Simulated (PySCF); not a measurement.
Precursor series Mo F-CH3. Isolated molecules, 0 K electronic values unless said otherwise. One relaxed conformer stands for each flexible species; it need not be the lowest.

The HOMO from two functionals at the same geometries (BP86-D3(BJ)/def2-SVP), both in PySCF: PBE-D3(BJ)/def2-TZVP and TPSSh-D3(BJ)/def2-TZVP. 

```csv
species,TPSSh-D3(BJ)/def2-TZVP (eV)
0 of 6 F replaced by CH3,-11.66
2 of 6 F replaced by CH3 ([Mo(F)4(CH3)2]),-8.09
3 of 6 F replaced by CH3 ([Mo(F)3(CH3)3]),-7.82
6 of 6 F replaced by CH3,-6.36
```

Question: What does PBE-D3(BJ)/def2-TZVP give for each?

Answer: 
- 0 of 6 F replaced by CH3: -10.68
- 2 of 6 F replaced by CH3 ([Mo(F)4(CH3)2]): -7.43
- 3 of 6 F replaced by CH3 ([Mo(F)3(CH3)3]): -7.17
- 6 of 6 F replaced by CH3: -5.85
Over these rows, drawn at random from the members with no instability flagged (it was tested for open shells, ions and some series alone), PBE minus TPSSh-D3(BJ): mean +0.70 eV, from +0.50 eV to +0.99 eV.
